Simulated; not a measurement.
Reactions of C₃H₅ClOSi, SMILES `C[SiH](Cl)C#CO`.

Isolated molecules relaxed with PBE0-D4/def2-TZVP; ΔE leaves out vibrations. CBS: MP2 limit from def2 TZ/QZ plus the TZ coupled-cluster correction, frozen cores. This one scheme is used for every species. Elements past krypton have def2 core potentials. For Ge, Sn outer-core shells are correlated without core-valence functions, which leaves a few kJ/mol of doubt a bond. Scalar relativity is left out up to krypton. One conformer a species, not always the lowest.

Problem. Order these by ΔE at CCSD(T)/CBS, lowest first. (An estimate is asked.)
A. `C[SiH](Cl)C#CO` + `B[NH][GeH3]` → `BN[SiH](C)Cl` + `OC#[C][GeH3]`
B. `C[SiH](Cl)C#CO` → `CC#CO` + `[SiH]Cl`
C. `C[SiH](Cl)C#CO` + `[NH2][SnH3]` → `C[SiH](Cl)[SnH3]` + `NC#CO`
D. `C[SiH](Cl)C#CO` + `C#C[SiH3]` → `C#C[SiH](C)Cl` + `OC#C[SiH3]`
E. `C[SiH](Cl)C#CO` + `C[SiH3]` → `C[SiH2][SiH](C)Cl` + `C#CO`

Solution. A (-6.3 kcal/mol), D (+0.7 kcal/mol), E (+13.0 kcal/mol), C (+22.3 kcal/mol), B (+67.7 kcal/mol).

Largest T1 diagnostic: 0.013, for `[SiH]Cl`.

Wall-clock times of runs on species here: PBE0-D4/def2-TZVP vibrational analysis (12 runs), 10 s to 3.2 min each. They ran on 2 to 4 threads of various Arm Neoverse and Intel Xeon processors (where recorded). Some shared hosts; development build.
